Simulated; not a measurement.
Excited configurations of the berkelium ion Bk2+: one electron is placed in a higher orbital outside [Rn] 5f8. The ground configuration is [Rn] 5f9. Method: scalar-relativistic Kohn-Sham, PBE, spin-polarised, spherical densities, point nucleus; open shells are filled with parallel spins first (spin-orbit coupling, left out, can overturn this in heavy ions); computed with a radial shooting solver on a logarithmic mesh with Libxc functionals. Excitation = E - E(ground); binding = E(ion) - E, where the ion is the core of charge +3; n* = 3/sqrt(2 binding) in atomic units, and the quantum defect is n - n*.

outer orbital  excitation (eV)  binding (eV)     n*  quantum defect  eigenvalue (eV)  <r> (bohr)
6d                       3.330        19.377  2.514           3.486          -15.173       2.540
7s                       2.058        20.649  2.435           4.565          -17.438       3.193
7p                       7.942        14.765  2.880           4.120          -12.420       4.099
7d                      13.263         9.444  3.601           3.399           -7.968       5.872
7f                      17.342         5.365  4.777           2.223           -4.471       9.873

Estimate the row for 6f.

Answer. excitation (eV) 14.695; binding (eV) 8.012; n* 3.909; quantum defect 2.091; eigenvalue (eV) -6.434; <r> (bohr) 5.773. The Delta-SCF ionisation energy is 22.707 eV (NIST Atomic Spectra Database: 21.6 eV, semi-empirical). Self-interaction in the functional shifts the binding energies and quantum defects, so they are the method's values and not measured ones. Open shells are spherical and high-spin; term and fine-structure splittings are not resolved. Spin-orbit splitting is averaged out at the scalar-relativistic level.

Timing: 8 timed runs behind this took 0.4 to 0.49 s of wall time each (median 0.43 s), on one thread (processor not recorded).
